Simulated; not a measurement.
All-electron atom: Rn in [Rn]. Method: Dirac Kohn-Sham, PBE, spin-unpolarised, spherical densities, finite nucleus; Fermi nuclear charge, rms radius 5.6915 fm; computed with a radial shooting solver on a logarithmic mesh with Libxc functionals.

Unscreened Slater integrals over Kohn-Sham orbitals (hartree). Large and small components are both included.

F0(6p3/2,6p3/2): 0.34849
F2(6p3/2,6p3/2): 0.18594
F0(6p3/2,6p1/2): 0.37272
G2(6p3/2,6p1/2): 0.19082
F0(6p3/2,6s1/2): 0.39699
G1(6p3/2,6s1/2): 0.22581
F0(6p3/2,5d5/2): 0.43699
F2(6p3/2,5d5/2): 0.12833
G1(6p3/2,5d5/2): 0.040375
G3(6p3/2,5d5/2): 0.036378
F0(6p1/2,6p1/2): 0.40419
F0(6p1/2,6s1/2): 0.43724
G1(6p1/2,6s1/2): 0.29082
F0(6p1/2,5d5/2): 0.49641
G3(6p1/2,5d5/2): 0.059941
F0(6s1/2,6s1/2): 0.48173
F0(6s1/2,5d5/2): 0.57144
G2(6s1/2,5d5/2): 0.11082
F0(5d5/2,5d5/2): 0.82448
F2(5d5/2,5d5/2): 0.43465
F4(5d5/2,5d5/2): 0.29306

Run time: the calculation behind this took 0.17 s of wall time on one thread (processor not recorded).
